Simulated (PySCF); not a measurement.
**A survey of ³¹P NMR shifts**

How the numbers were obtained: structure optimised with GFN2-xTB, shieldings: GIAO PBE0/pcSseg-1, in PySCF 2.14.0 with density-fitted response routines (in vacuum, one computed conformer, fast rotation and ring inversion assumed for equivalent nuclei, no relativistic terms).

Shieldings were converted by a linear fit to measured shifts: ³¹P: δ = 270.09 − 0.828σ (rms 18.1 ppm, 64 shifts vs H3PO4, solution or neat liquid). Occasional misses reach two or three times the rms, and more in compound classes unlike the fitted ones.

**Question.** Match the shifts 136.0, -19.3, -91.0, -184.7, -234.8 ppm to `C=CC/P=C(/C)F`, `C#CC#C[SiH2][Si@H](P)OC`, `C=C[P@@H](=O)c1ccccc1F`, `FC(F)(F)C1C=CPC=C1`, `CC1=C(C)P1C(F)=C(F)F`.

**Answer.** 136.0: C=CC/P=C(/C)F (phosphorus bonded to 2 C); -19.3: C=C[P@@H](=O)c1ccccc1F (phosphorus bonded to 2 C, O, H); -91.0: FC(F)(F)C1C=CPC=C1 (phosphorus bonded to 2 C, H, in a 6-membered ring); -184.7: CC1=C(C)P1C(F)=C(F)F (phosphorus bonded to 3 C, in a 3-membered ring); -234.8: C#CC#C[SiH2][Si@H](P)OC (phosphorus bonded to Si, 2 H).

Cost: 5 timed runs behind this (PBE0/pcSseg-1 NMR shielding; inputs of 15 to 19 atoms) needed 26 s to 2.6 min of wall time each (median 39 s), on one thread of various AMD EPYC and Arm Neoverse processors (where recorded). Some hosts were shared with other jobs, which can slow a run.
